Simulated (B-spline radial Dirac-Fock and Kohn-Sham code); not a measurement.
# Diagram lines of Bh⁶⁺

System: the Bh⁶⁺ ion, [Rn] 5f14 6d1 (predicted ground configuration).

These are calculated numbers from a radial B-spline solver; the model is multi-electron Dirac-Fock with separately optimised hole states, Breit and Lamb-shift corrections added in first order. A line energy is the difference of two single-hole energies; the list is a selection of electric-dipole transitions between resolved j subshells. The model has no electron correlation.

```
        line  energy (eV)  wavelength (Å)
 Kβ2' (K-N3)     167091.2        0.074202
Kβ2'' (K-N2)     166529.2        0.074452
  Kβ1 (K-M3)     162308.0        0.076388
  Kβ3 (K-M2)     160312.5        0.077339
  Kα1 (K-L3)     144385.9        0.085870
  Kα2 (K-L2)     136103.3        0.091096
 Lγ4 (L1-O3)      33399.6         0.37122
 Lγ6 (L2-O4)      32502.1         0.38147
 Lγ3 (L1-N3)      32033.1         0.38705
 Lγ2 (L1-N2)      31471.1         0.39396
 Lγ1 (L2-N4)      31343.7         0.39556
 Lγ5 (L2-N1)      30195.9         0.41060
 Lβ3 (L1-M3)      27249.9         0.45499
 Lβ1 (L2-M4)      26939.7         0.46023
 Lβ4 (L1-M2)      25254.3         0.49094
 Lβ5 (L3-O5)      24241.8         0.51145
 Lβ7 (L3-O1)      23819.5         0.52052
  Lη (L2-M1)      23725.2         0.52258
 Lβ2 (L3-N5)      23156.2         0.53543
Lβ15 (L3-N4)      23061.1         0.53763
```
